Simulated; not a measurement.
**Molecular dynamics of BClFH2N**

Input file:

```yaml
crystal:
  periodic: [false, false, false]
  atoms:
    - { symbol: B, position_ang: [0.047491, -0.043038, -0.060282] }
    - { symbol: F, position_ang: [-0.027992, -0.578608, 1.16618] }
    - { symbol: "N", position_ang: [1.265295, -0.007113, -0.750091] }
    - { symbol: H, position_ang: [2.126078, -0.38192, -0.351469] }
    - { symbol: H, position_ang: [1.359541, 0.391375, -1.682153] }
    - { symbol: Cl, position_ang: [-1.436313, 0.619302, -0.787185] }
basis:
  gaussian: { orbitals: def2-SVP }
hamiltonian:
  xc: pbe
  dispersion: d4
md:
  timestep: 2.5
  n_steps: 40
  ensemble: nve
  temperature: 200.0
  initial_velocities: maxwell_boltzmann
  seed: 269426
```

Command:

```bash
$ dft run input.yaml --threads 1 --pin off --max-ram 2048MiB --backend cpu --events-out ev --progress --plain --runs-dir out
```

It starts from a relaxed structure.

Output, in part (step lines, the closing report, with atoms numbered from 0):

```
md step     0: t =     0.00 fs  T =   200.0 K  F+E_penalty+E_count = -17424.40369061 eV  E_kin = 0.103408 eV  conserved = -17424.30028261 eV  (25 SCF iters)
[... lines left out ...]
Total energy: -17423.39923295 eV, -640.2981118066 hartree
Atom 0 at     0.049448    -0.066223    -0.056685 Å, force    -1.080101     0.440317     0.005263 eV/Å
Atom 1 at    -0.006289    -0.582129     1.176767 Å, force    -0.168877    -0.113569     0.100789 eV/Å
Atom 2 at     1.250395    -0.031275    -0.733606 Å, force    -1.811395     3.370839    -5.938797 eV/Å
Atom 3 at     2.049485    -0.273626    -0.251393 Å, force     2.894485    -0.618433     1.006456 eV/Å
Atom 4 at     1.327797     0.625765    -1.815195 Å, force    -0.067849    -2.841593     4.593267 eV/Å
Atom 5 at    -1.439573     0.628062    -0.799532 Å, force     0.233737    -0.237560     0.233022 eV/Å
Dipole moment:     0.555971     0.082233    -0.263346 e Å
```

The steps, from the saved trajectory:

```tsv
time (fs)	T (K)	potential energy less start (eV)	conserved less start (meV/atom)
0.0	200	0.000	0.00
2.5	156	0.034	1.85
5.0	100	0.060	1.44
7.5	75	0.070	0.81
10.0	84	0.071	1.88
12.5	107	0.051	0.60
15.0	94	0.060	0.79
17.5	56	0.089	2.32
20.0	53	0.082	1.09
22.5	76	0.073	1.58
25.0	91	0.072	2.71
27.5	100	0.059	1.30
30.0	96	0.069	2.61
32.5	92	0.079	3.94
35.0	116	0.057	2.27
37.5	140	0.053	3.64
40.0	145	0.060	5.29
42.5	147	0.047	3.28
45.0	115	0.076	5.34
47.5	79	0.109	7.79
50.0	94	0.083	4.68
52.5	112	0.088	7.17
55.0	112	0.113	11.18
57.5	131	0.078	6.99
60.0	114	0.104	10.02
62.5	96	0.157	17.25
65.0	138	0.113	13.45
67.5	167	0.113	15.92
70.0	131	0.217	30.25
72.5	190	0.192	31.05
75.0	241	0.180	33.52
77.5	163	0.481	76.99
80.0	476	0.585	121.25
82.5	490	0.627	129.58
85.0	185	0.530	87.13
87.5	317	0.176	39.41
90.0	153	0.422	66.27
92.5	194	0.419	69.29
95.0	427	0.132	41.60
97.5	301	0.614	111.01
100.0	714	1.004	211.72
```

The run went to its last step. The conserved energy changed by up to 210 meV per atom, so the integration failed: the time step of 2.5 fs is too long for the fastest motions that this run met, and the later frames carry no physical meaning.

The same pairs are bonded in the first frame and the last. Pairs count as bonded within 1.25 times the sum of covalent radii (0.12 Å more for H–H).

Last frame:

```xyz
6
Properties=species:S:1:pos:R:3
B 0.049 -0.066 -0.057
F -0.006 -0.582 1.177
N 1.250 -0.031 -0.734
H 2.050 -0.274 -0.251
H 1.328 0.626 -1.815
Cl -1.440 0.628 -0.799
```

Time of the run: 66 s on 1 thread of Arm Neoverse V2 (shared host), peak memory 0.11 GiB.
